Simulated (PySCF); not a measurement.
PBE against CAM-B3LYP for molecules with a metal or metalloid centre: HOMO–LUMO gap of the Kohn–Sham levels.

Values in eV, from PySCF. Where two bases are given, the first is that of PBE. CAM-B3LYP is a level with its own limits.

```
system                                             basis   PBE  CAM-B3LYP  PBE − CAM-B3LYP
---------------------------------------------  ---------  ----  ---------  ---------------
Ge(OH)2(SH)2 singlet                           def2-TZVP  4.81       9.39            -4.58
Ge(H)3(Cl) singlet                             def2-TZVP  6.13      10.82            -4.69
[CH3][Ge]([CH3])([CH3])[SiH2][SiH2]Cl singlet   def2-SVP  5.46       9.75            -4.29
Zn(k2OAc)2 singlet                             def2-TZVP  5.63      10.78            -5.15
Cd(iPr)(OSiH3) singlet                         def2-TZVP  2.43       6.31            -3.88
Sn(Vi)(NH2)2(NMe2) singlet                      def2-SVP  3.27       8.11            -4.84
Se(I)(SeH) singlet                             def2-TZVP  2.00       6.09            -4.09
F[Si](F)(F)S[Si](F)(F)F singlet                def2-TZVP  6.33      11.08            -4.74
Si(H)2(OH)(SiMe3) singlet                       def2-SVP  5.71      10.15            -4.44
CB(C)N(C)[SiH2]N singlet                        def2-SVP  5.63      10.39            -4.76
Be(iPr)2 singlet                                def2-SVP  5.08       9.53            -4.45
Si(OH)2(OMe)(OSiH3) singlet                    def2-TZVP  6.06      10.91            -4.86
Ga(Me)2(OiPr) singlet                           def2-SVP  4.60       9.02            -4.41
Si(Cl)2(H)(SeH) singlet                        def2-TZVP  4.96       9.38            -4.41
Si(Me)(Et)(OMe)(NH2) singlet                    def2-SVP  6.18      10.85            -4.67
Si(Me)(OMe)(SeH)2 singlet                      def2-TZVP  4.93       9.21            -4.28
B(Me)(OMe)(OEt) singlet                         def2-SVP  6.64      11.59            -4.94
Ge(H)2(Vi)(OH) singlet                         def2-TZVP  4.98       9.91            -4.94
Al(H)(OMe)(tBu) singlet                         def2-SVP  4.25       8.54            -4.29
O=C[SiH2][SiH2]S singlet                       def2-TZVP  2.78       7.85            -5.07
c1coc(Cc2ccc[se]2)c1 singlet                    def2-SVP  4.24       8.48            -4.24
CC(C)[SiH2][SiH2]O[SiH3] singlet                def2-SVP  5.06       9.55            -4.49
COC[SiH2]c1cccs1 singlet                        def2-SVP  4.41       8.63            -4.23
B[SiH2][Si](C)(C)C singlet                      def2-SVP  3.27       7.58            -4.31
```

### Question
What do these rows say about the size and sign of the difference from CAM-B3LYP?

### Answer
The mean difference from CAM-B3LYP is -4.54 eV (median -4.47) and the mean absolute one 4.54 eV (median 4.47); PBE lies above in 0 and below in 24 of 24 cases. It is closest for Cd(iPr)(OSiH3) singlet (-3.88), Se(I)(SeH) singlet (-4.09), COC[SiH2]c1cccs1 singlet (-4.23) and furthest off for Zn(k2OAc)2 singlet (-5.15), O=C[SiH2][SiH2]S singlet (-5.07), B(Me)(OMe)(OEt) singlet (-4.94).
